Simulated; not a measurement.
Start from `OC(O)(F)O[SiH3]` and change one atom or group to get `OC(O)(F)Cl`.

PBE0-D4/def2-TZVP geometries, multiplicity 1. Each molecule was computed in one conformer, which needn't be the lowest.

```json
{"property": "LUMO energy (B3LYP/def2-TZVPP) / eV", "`OC(O)(F)O[SiH3]`": "-0.11"}
{"property": "LUMO energy (ωB97M-V/def2-TZVPP) / eV", "`OC(O)(F)O[SiH3]`": "1.75"}
{"property": "HOMO–LUMO gap (B3LYP/def2-TZVPP) / eV", "`OC(O)(F)O[SiH3]`": "8.75"}
{"property": "HOMO energy (ωB97M-V/def2-TZVPP) / eV", "`OC(O)(F)O[SiH3]`": "-11.47"}
{"property": "size of the dipole moment (PBE/def2-TZVPP) / D", "`OC(O)(F)O[SiH3]`": "1.82"}
{"property": "LUMO energy (PBE/def2-TZVPP) / eV", "`OC(O)(F)O[SiH3]`": "-0.71"}
```

(1) What does the change do to each property? (An estimate is asked.)

Results:

(1) Computed: 
```csv
property,`OC(O)(F)Cl`,shift
LUMO energy (B3LYP/def2-TZVPP) / eV,0.03,0.14
LUMO energy (ωB97M-V/def2-TZVPP) / eV,2.04,0.29
HOMO–LUMO gap (B3LYP/def2-TZVPP) / eV,8.80,0.05
HOMO energy (ωB97M-V/def2-TZVPP) / eV,-11.41,0.06
size of the dipole moment (PBE/def2-TZVPP) / D,2.48,0.66
LUMO energy (PBE/def2-TZVPP) / eV,-0.73,-0.02
```

With PBE0 the HOMO rises by 0.06 eV and the LUMO rises by 0.23 eV, so the gap widens by about 0.17 eV. PBE moves the HOMO by -0.12 eV and ωB97M-V by 0.06 eV. Dipoles are sizes alone; their direction can turn.

B3LYP here is the variant with VWN-RPA as its local correlation; programs differ in this.

Positive LUMOs are unbound, so they and the gaps depend on the basis.

Wall times of runs on species here (7 to 11 atoms): PBE0-D4/def2-TZVPP single point (2 runs), 2 to 3.4 s each on 2 to 4 threads; wB97M-V/def2-TZVPP single point (2 runs), 6 to 12 s each on 2 to 4 threads; PBE0-D4/def2-TZVP relaxation (2 runs), 31 to 66 s each on 2 to 4 threads; PBE0-D4/def2-TZVP vibrational analysis, 1.9 min on 2 threads. They ran on Arm Neoverse V1 or Intel Xeon 6975P-C. The hosts were shared with other jobs. The program was a development build.
